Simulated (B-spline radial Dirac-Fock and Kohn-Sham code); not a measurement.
# Auger decay of the 2s hole in Pa

System: neutral protactinium, configuration [Rn] 5f2 6d1 7s2.

The run's input, task.json:

```json
{"items": [{
  "Z": 91,
  "q": 0,
  "cfg": [[1, 0, 2], [2, 0, 2], [2, 1, 6], [3, 0, 2], [3, 1, 6], [3, 2, 10], [4, 0, 2], [4, 1, 6], [4, 2, 10], [4, 3, 14], [5, 0, 2], [5, 1, 6], [5, 2, 10], [5, 3, 2], [6, 0, 2], [6, 1, 6], [6, 2, 1], [7, 0, 2]],
  "A": 231,
  "rrms": 5.6995,
  "do": ["binding", "quiet", "decay"],
  "holes": ["K", "L1", "L2", "L3", "M1", "M2", "M3", "M4", "M5", "N1", "N2", "N3", "N4", "N5", "N6", "N7"]
}]}
```

Launch: `python xray_run.py task.json out`

Calculated with a radial atomic solver, using one-electron (LDA, Dirac) transition rates at Dirac-Fock energies. Kinetic energies are configuration averages from the vacuum level; the two-hole energies are estimated from single-hole states.

```tsv
transition	kinetic energy (eV)	width (meV)	share (%)
L1-L3M3	85.60	469	3.4
L1-L2N6	388.6	203	1.5
L1-L2N7	399.3	271	1.9
L1-L3M4	635.1	3440	24.7
L1-L3M5	813.3	4240	30.5
L1-L3N1	2935.6	252	1.8
L1-L3N3	3320.1	125	0.9
L1-L3N4	3578.7	508	3.6
L1-L3N5	3621.6	603	4.3
L1-L3N6	3970.6	351	2.5
L1-L3N7	3981.4	424	3.0
L1-M1M2	10648.7	164	1.2
L1-M1M3	11485.5	241	1.7
L1-M1M4	12038.4	179	1.3
L1-M1M5	12207.5	216	1.6
L1-M4M5	13958.4	296	2.1
```

Coster-Kronig rates are the weakest part of this model and often come out 1.5 to 2.5 times too large. The listed channels hold 86 % of the non-radiative rate. Summed by principal shells, of 13.9 eV in all: LLM 58.6 %, LLN 21.1 %, LMM 10.0 %, LMN 4.3 %, LLO 3.9 %, LMO 0.8 %.
